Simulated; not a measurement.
Molecular dynamics of C₄H₈FNS

The input (input.yaml):

```yaml
crystal:
  periodic: [false, false, false]
  atoms:
    - { symbol: C, position_ang: [0.292323, -2.500536, 0.356008] }
    - { symbol: S, position_ang: [0.222453, -0.841347, 1.134555] }
    - { symbol: C, position_ang: [0.161756, 0.188836, -0.328802] }
    - { symbol: "N", position_ang: [0.506071, -0.458121, -1.598005] }
    - { symbol: C, position_ang: [-0.295572, 1.476119, -0.272732] }
    - { symbol: C, position_ang: [-0.843794, 2.125552, 1.005081] }
    - { symbol: F, position_ang: [0.154149, 2.836662, 1.734747] }
    - { symbol: H, position_ang: [-0.355284, -2.54413, -0.539471] }
    - { symbol: H, position_ang: [1.321974, -2.784983, 0.060105] }
    - { symbol: H, position_ang: [-0.065318, -3.234376, 1.101855] }
    - { symbol: H, position_ang: [0.597675, 0.315229, -2.321262] }
    - { symbol: H, position_ang: [1.480118, -0.881094, -1.519966] }
    - { symbol: H, position_ang: [-0.236848, 2.101555, -1.178116] }
    - { symbol: H, position_ang: [-1.281824, 1.318488, 1.66003] }
    - { symbol: H, position_ang: [-1.679681, 2.831648, 0.735273] }
basis:
  gaussian: { orbitals: STO-3G }
hamiltonian:
  xc: pbe
  dispersion: d4
md:
  timestep: 0.25
  n_steps: 257
  ensemble: nvt_langevin
  temperature: 500.0
  initial_velocities: maxwell_boltzmann
  seed: 694888
  friction: 0.05
scf:
  lower_state_search: "off"
```

Command:

```bash
$ dft run input.yaml --threads 1 --pin off --max-ram 2048MiB --backend cpu --events-out ev --progress --plain --runs-dir out
```

It starts from a relaxed structure.

Output, in part (one step line in 5, the closing report, with atoms numbered from 0):

```
md step     0: t =     0.00 fs  T =   466.7 K  F+E_penalty+E_count = -19074.45351339 eV  E_kin = 0.904820 eV  (15 SCF iters)
md step     5: t =     1.25 fs  T =   386.2 K  F+E_penalty+E_count = -19074.23908112 eV  E_kin = 0.748882 eV  (21 SCF iters)
md step    10: t =     2.50 fs  T =   276.3 K  F+E_penalty+E_count = -19074.03706062 eV  E_kin = 0.535735 eV  (13 SCF iters)
md step    15: t =     3.75 fs  T =   415.8 K  F+E_penalty+E_count = -19074.15434944 eV  E_kin = 0.806226 eV  (21 SCF iters)
md step    20: t =     5.00 fs  T =   405.4 K  F+E_penalty+E_count = -19074.15660901 eV  E_kin = 0.786038 eV  (21 SCF iters)
md step    25: t =     6.25 fs  T =   245.5 K  F+E_penalty+E_count = -19073.86326655 eV  E_kin = 0.475945 eV  (21 SCF iters)
md step    30: t =     7.50 fs  T =   189.5 K  F+E_penalty+E_count = -19073.77003968 eV  E_kin = 0.367411 eV  (14 SCF iters)
md step    35: t =     8.75 fs  T =   375.6 K  F+E_penalty+E_count = -19074.04901054 eV  E_kin = 0.728240 eV  (21 SCF iters)
md step    40: t =    10.00 fs  T =   396.2 K  F+E_penalty+E_count = -19074.10428013 eV  E_kin = 0.768236 eV  (21 SCF iters)
md step    45: t =    11.25 fs  T =   276.3 K  F+E_penalty+E_count = -19073.94209540 eV  E_kin = 0.535789 eV  (14 SCF iters)
md step    50: t =    12.50 fs  T =   290.0 K  F+E_penalty+E_count = -19073.99716725 eV  E_kin = 0.562254 eV  (14 SCF iters)
md step    55: t =    13.75 fs  T =   358.2 K  F+E_penalty+E_count = -19074.13799722 eV  E_kin = 0.694480 eV  (21 SCF iters)
md step    60: t =    15.00 fs  T =   278.0 K  F+E_penalty+E_count = -19074.07315784 eV  E_kin = 0.539059 eV  (14 SCF iters)
md step    65: t =    16.25 fs  T =   240.5 K  F+E_penalty+E_count = -19073.99740229 eV  E_kin = 0.466344 eV  (14 SCF iters)
md step    70: t =    17.50 fs  T =   233.7 K  F+E_penalty+E_count = -19074.05973455 eV  E_kin = 0.453216 eV  (14 SCF iters)
md step    75: t =    18.75 fs  T =   403.3 K  F+E_penalty+E_count = -19074.14810304 eV  E_kin = 0.781971 eV  (21 SCF iters)
md step    80: t =    20.00 fs  T =   445.3 K  F+E_penalty+E_count = -19074.17699224 eV  E_kin = 0.863322 eV  (21 SCF iters)
md step    85: t =    21.25 fs  T =   439.4 K  F+E_penalty+E_count = -19074.08288625 eV  E_kin = 0.852043 eV  (21 SCF iters)
md step    90: t =    22.50 fs  T =   333.3 K  F+E_penalty+E_count = -19073.96784627 eV  E_kin = 0.646190 eV  (14 SCF iters)
md step    95: t =    23.75 fs  T =   396.3 K  F+E_penalty+E_count = -19073.91857379 eV  E_kin = 0.768331 eV  (13 SCF iters)
md step   100: t =    25.00 fs  T =   430.8 K  F+E_penalty+E_count = -19073.77902288 eV  E_kin = 0.835317 eV  (21 SCF iters)
md step   105: t =    26.25 fs  T =   364.1 K  F+E_penalty+E_count = -19073.61078571 eV  E_kin = 0.705949 eV  (14 SCF iters)
md step   110: t =    27.50 fs  T =   356.5 K  F+E_penalty+E_count = -19073.68461463 eV  E_kin = 0.691174 eV  (14 SCF iters)
md step   115: t =    28.75 fs  T =   396.1 K  F+E_penalty+E_count = -19073.76954561 eV  E_kin = 0.767931 eV  (14 SCF iters)
md step   120: t =    30.00 fs  T =   419.0 K  F+E_penalty+E_count = -19073.71985156 eV  E_kin = 0.812337 eV  (21 SCF iters)
md step   125: t =    31.25 fs  T =   429.5 K  F+E_penalty+E_count = -19073.68279621 eV  E_kin = 0.832723 eV  (14 SCF iters)
md step   130: t =    32.50 fs  T =   505.1 K  F+E_penalty+E_count = -19073.85860442 eV  E_kin = 0.979303 eV  (20 SCF iters)
md step   135: t =    33.75 fs  T =   512.4 K  F+E_penalty+E_count = -19073.87292274 eV  E_kin = 0.993527 eV  (21 SCF iters)
md step   140: t =    35.00 fs  T =   422.6 K  F+E_penalty+E_count = -19073.68180554 eV  E_kin = 0.819387 eV  (21 SCF iters)
md step   145: t =    36.25 fs  T =   302.8 K  F+E_penalty+E_count = -19073.56176801 eV  E_kin = 0.587036 eV  (14 SCF iters)
md step   150: t =    37.50 fs  T =   317.0 K  F+E_penalty+E_count = -19073.67057304 eV  E_kin = 0.614696 eV  (14 SCF iters)
md step   155: t =    38.75 fs  T =   445.3 K  F+E_penalty+E_count = -19073.78530400 eV  E_kin = 0.863298 eV  (21 SCF iters)
md step   160: t =    40.00 fs  T =   398.0 K  F+E_penalty+E_count = -19073.72790513 eV  E_kin = 0.771637 eV  (21 SCF iters)
md step   165: t =    41.25 fs  T =   453.2 K  F+E_penalty+E_count = -19073.77803908 eV  E_kin = 0.878679 eV  (21 SCF iters)
md step   170: t =    42.50 fs  T =   552.2 K  F+E_penalty+E_count = -19073.93727314 eV  E_kin = 1.070656 eV  (21 SCF iters)
md step   175: t =    43.75 fs  T =   502.4 K  F+E_penalty+E_count = -19073.94967450 eV  E_kin = 0.974092 eV  (21 SCF iters)
md step   180: t =    45.00 fs  T =   430.9 K  F+E_penalty+E_count = -19073.83321547 eV  E_kin = 0.835419 eV  (14 SCF iters)
md step   185: t =    46.25 fs  T =   409.2 K  F+E_penalty+E_count = -19073.79743925 eV  E_kin = 0.793482 eV  (14 SCF iters)
md step   190: t =    47.50 fs  T =   461.8 K  F+E_penalty+E_count = -19073.90274527 eV  E_kin = 0.895373 eV  (21 SCF iters)
md step   195: t =    48.75 fs  T =   378.8 K  F+E_penalty+E_count = -19073.89928799 eV  E_kin = 0.734478 eV  (21 SCF iters)
md step   200: t =    50.00 fs  T =   371.2 K  F+E_penalty+E_count = -19073.79864899 eV  E_kin = 0.719685 eV  (14 SCF iters)
md step   205: t =    51.25 fs  T =   366.0 K  F+E_penalty+E_count = -19073.82954319 eV  E_kin = 0.709642 eV  (21 SCF iters)
md step   210: t =    52.50 fs  T =   394.7 K  F+E_penalty+E_count = -19073.90821808 eV  E_kin = 0.765225 eV  (21 SCF iters)
md step   215: t =    53.75 fs  T =   369.1 K  F+E_penalty+E_count = -19073.83349755 eV  E_kin = 0.715588 eV  (21 SCF iters)
md step   220: t =    55.00 fs  T =   386.3 K  F+E_penalty+E_count = -19073.81307097 eV  E_kin = 0.749081 eV  (20 SCF iters)
md step   225: t =    56.25 fs  T =   387.0 K  F+E_penalty+E_count = -19073.86476366 eV  E_kin = 0.750308 eV  (21 SCF iters)
md step   230: t =    57.50 fs  T =   419.0 K  F+E_penalty+E_count = -19073.84107406 eV  E_kin = 0.812490 eV  (20 SCF iters)
md step   235: t =    58.75 fs  T =   346.3 K  F+E_penalty+E_count = -19073.73062906 eV  E_kin = 0.671414 eV  (14 SCF iters)
md step   240: t =    60.00 fs  T =   381.6 K  F+E_penalty+E_count = -19073.74260540 eV  E_kin = 0.739867 eV  (14 SCF iters)
md step   245: t =    61.25 fs  T =   393.8 K  F+E_penalty+E_count = -19073.85388946 eV  E_kin = 0.763478 eV  (14 SCF iters)
md step   250: t =    62.50 fs  T =   434.0 K  F+E_penalty+E_count = -19073.94308397 eV  E_kin = 0.841432 eV  (21 SCF iters)
md step   255: t =    63.75 fs  T =   469.1 K  F+E_penalty+E_count = -19073.92421126 eV  E_kin = 0.909626 eV  (20 SCF iters)
md step   257: t =    64.25 fs  T =   463.0 K  F+E_penalty+E_count = -19073.90788750 eV  E_kin = 0.897746 eV  (20 SCF iters)
Total energy: -19073.90791467 eV, -700.9531871049 hartree
Atom 0 at     0.675702    -2.472910     0.273527 Å, force    -2.039668    -0.700793     0.386308 eV/Å
Atom 1 at     0.409020    -0.891530     1.112095 Å, force    -0.107304     0.551578    -0.234373 eV/Å
Atom 2 at     0.187231     0.135743    -0.361330 Å, force    -0.062301     1.499348     1.847701 eV/Å
Atom 3 at     0.582762    -0.305089    -1.638885 Å, force    -0.250562    -0.294313    -1.496456 eV/Å
Atom 4 at    -0.311830     1.413561    -0.217570 Å, force    -1.000637     1.399360    -0.777491 eV/Å
Atom 5 at    -0.952461     1.999206     1.065835 Å, force     2.217579    -0.858844     0.981245 eV/Å
Atom 6 at     0.077001     2.891184     1.642498 Å, force    -1.221419    -1.080749     0.018931 eV/Å
Atom 7 at    -0.173980    -2.652555    -0.422682 Å, force     0.191513    -0.088671     0.057276 eV/Å
Atom 8 at     1.566885    -2.461845    -0.323810 Å, force     1.383956    -0.396249    -0.435372 eV/Å
Atom 9 at     0.645992    -3.301520     1.026386 Å, force     0.459192     0.466617    -0.393262 eV/Å
Atom 10 at     0.480240     0.540354    -2.288002 Å, force     0.562533    -0.835705     0.100302 eV/Å
Atom 11 at     1.524370    -0.784487    -1.710603 Å, force    -0.015741     0.404702    -0.040388 eV/Å
Atom 12 at    -0.278749     2.200799    -1.077522 Å, force     0.061921    -1.774926     1.221465 eV/Å
Atom 13 at    -1.296585     1.136771     1.790937 Å, force     0.749990     1.284160    -0.798755 eV/Å
Atom 14 at    -1.826819     2.630258     0.868712 Å, force    -0.929052     0.424485    -0.437130 eV/Å
Dipole moment:     0.211972    -0.353757    -0.329220 e Å
```

The run went to its last step. The mean temperature of the second half is 18 % below the set value. A run of 0.064 ps of so small a system gives no equilibrium averages. Limits of this set-up: minimal basis.

The same pairs are bonded in the first frame and the last. Pairs count as bonded within 1.25 times the sum of covalent radii (0.12 Å more for H–H).

Last frame:

```xyz
15
Properties=species:S:1:pos:R:3
C 0.676 -2.473 0.274
S 0.409 -0.891 1.112
C 0.187 0.136 -0.361
N 0.583 -0.305 -1.639
C -0.312 1.414 -0.218
C -0.953 1.999 1.066
F 0.077 2.891 1.643
H -0.174 -2.653 -0.423
H 1.567 -2.462 -0.324
H 0.646 -3.301 1.026
H 0.480 0.540 -2.288
H 1.524 -0.784 -1.711
H -0.279 2.201 -1.077
H -1.297 1.137 1.791
H -1.827 2.630 0.869
```

The run took 12 min on 1 thread of Arm Neoverse V1 (shared host), peak memory 0.091 GiB.
